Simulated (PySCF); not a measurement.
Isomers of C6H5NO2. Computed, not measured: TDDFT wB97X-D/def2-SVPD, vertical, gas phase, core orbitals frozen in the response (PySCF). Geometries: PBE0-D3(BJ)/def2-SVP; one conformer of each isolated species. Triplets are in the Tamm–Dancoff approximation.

Problem. Rank by computed lowest singlet excitation energy, lowest first.
A. `CC1=COC(=O)[C@@H]1C#N`
B. `O=[N+]([O-])c1ccccc1`
C. `O=C(O)C1=CC=CC=N1`
D. `O=COc1ccncc1`

Solution. B (4.08 eV), C (4.44 eV), D (5.11 eV), A (5.58 eV).

```json
{"SMILES": "O=[N+]([O-])c1ccccc1", "S1 (eV)": "4.08", "f (S1)": "0.000", "LUMO (eV)": "-0.90", "HOMO (eV)": "-9.94", "first f ≥ 0.01 (nm)": "254", "S1 mainly": "H-2→L (90%)"}
{"SMILES": "O=C(O)c1ccccn1", "S1 (eV)": "4.44", "f (S1)": "0.001", "LUMO (eV)": "-0.14", "HOMO (eV)": "-9.62", "first f ≥ 0.01 (nm)": "232", "S1 mainly": "H→L (96%)"}
{"SMILES": "O=COc1ccncc1", "S1 (eV)": "5.11", "f (S1)": "0.002", "LUMO (eV)": "0.38", "HOMO (eV)": "-9.58", "first f ≥ 0.01 (nm)": "223", "S1 mainly": "H→L (81%)"}
{"SMILES": "CC1=COC(=O)[C@@H]1C#N", "S1 (eV)": "5.58", "f (S1)": "0.038", "LUMO (eV)": "0.48", "HOMO (eV)": "-9.59", "first f ≥ 0.01 (nm)": "222", "S1 mainly": "H→L (46%)"}
```

H and L stand for HOMO and LUMO.

Time and hardware: 4 timed runs behind this (TDDFT wB97X-D/def2-SVPD; inputs of 14 atoms) took 2.4 to 3.7 min of wall time each, on one thread of Arm Neoverse V1 or Intel Xeon Platinum 8559C (where recorded). Some hosts were shared with other jobs.
